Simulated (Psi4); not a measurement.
F3Sb, charge +1, doublet, at a GFN2-xTB geometry of the parent state (a state made from the parent by changing its charge; the spin is typed, not shown lowest) (core potentials on Sb).

The Psi4 input:
```
memory 2 GB

molecule mol {
1 2
  Sb    0.001796   -0.002684    0.402632
  F    -1.261065   -0.927082   -0.761131
  F    -0.181799    1.560283   -0.749366
  F     1.432688   -0.617995   -0.771085
}

set basis def2-tzvp
set reference rohf

energy('scf')
print_variables()
```

Question: Estimate the number of basis functions that Psi4 1.11 with HF/def2-TZVP returns for this input.

Answer: 143

Question: Predict the total energy from HF/def2-TZVP.

Answer: -537.324498 Ha

Question: Give the nuclear repulsion energy at the level HF/def2-TZVP.

Answer: 215.9215 Eh

These values belong to the state on which the SCF converged, which isn't shown to be the lowest.
